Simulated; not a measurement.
Exchange energies: the exact (Fock) value of the Kohn-Sham orbitals and density-functional approximations, as 100 (|E| - |E exact|)/|E exact|, negative where the magnitude is too small. Species: Cd [Kr] 4d10 5s2; Pd [Kr] 4d10; Rn [Rn]; In3+ [Kr] 4d10; O4+ [He] 2s2. Calculated with a radial shooting solver on a logarithmic mesh with Libxc functionals: non-relativistic Kohn-Sham, exchange-only LDA, spin-polarised, spherical densities, point nucleus. Every spin shell is full or empty, so the densities are truly spherical. Functionals are evaluated on that one density, not self-consistently.

functional	Cd	Pd	Rn	In3+	O4+
exact (hartree)	-148.615	-138.777	-387.178	-153.005	-5.91337
LDA	-4.88	-4.93	-3.71	-4.93	-12.68
B88	+0.08	+0.11	+0.03	0.00	-0.13
PBEsol	-2.25	-2.25	-1.78	-2.31	-5.21
OPTX	+1.23	+1.22	+1.93	+1.21	-0.01
AM05	-4.54	-4.58	-3.53	-4.57	-10.02
SOGGA	-2.26	-2.26	-1.79	-2.32	-5.35
B86b	+0.05	+0.09	-0.04	-0.03	-0.07
EV93	-0.23	-0.17	-0.58	-0.29	+4.53
SCAN	+0.21	+0.24	+0.02	+0.16	-0.36
r2SCAN	-0.06	-0.03	-0.22	-0.11	-0.44
MVS	+0.09	+0.11	+0.04	+0.07	-0.63

Cost: 5 timed runs behind this took 0.11 to 0.41 s of wall time each (median 0.3 s), on one thread (processor not recorded).
